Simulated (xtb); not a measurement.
CH$_{3}$Te, charge +1, singlet, geometry from GFN2-xTB (a state made from the parent by changing its charge); GFN2-xTB (xtb).

This input is right and runs as meant.

The xtb input:
```
$ xtb mol.xyz --gfn 2 --chrg 1 --uhf 0 --json

# file mol.xyz
5

C     -1.78585187    -0.11350895     0.03121048
Te     0.32967253     0.01682145    -0.00433466
H     -2.16148071    -0.84754375    -0.69940252
H     -2.16932593    -0.24143550     1.05604311
H     -2.09705358     0.89531761    -0.31850103
```

It converges to -6.19744 Eh.

Edit:
```diff
-$ xtb mol.xyz --gfn 2 --chrg 1 --uhf 0 --json
+$ xtb mol.xyz --gfn 2 --chrg 1 --uhf 0 --iterations 3 --json
```

**Question.** What happens when this is run?

**Answer.** --iterations 3 is too few SCF cycles. The run doesn't converge: `-1- scf: Self consistent charge iterator did not converge`.

Edit:
```diff
 5
-
```

**Question.** What happens when this is run?

**Answer.** The XYZ file lacks its comment line. The program stops before any SCF cycle: `-1- Error: Atom number missmatch in xyz file`.

Edit:
```diff
 # file mol.xyz
-5
+6
```

**Question.** What happens when this is run?

**Answer.** The first line of the XYZ file counts one atom too many. The program stops before any SCF cycle: `-1- Error: Atom number missmatch in xyz file`.

Edit:
```diff
 # file mol.xyz
-5
+4
-H     -2.16148071    -0.84754375    -0.69940252
```

**Question.** What does the program do after this edit?

**Answer.** The line of atom 3 (H) was lost. The run ends without an error, but with the wrong result: -5.61935 Eh against -6.19744 Eh for the correct input (362.8 kcal/mol). Signs: gap 0.81 eV in place of 0.46 eV; gradient norm 0.095 Eh/bohr in place of 0.000 Eh/bohr.
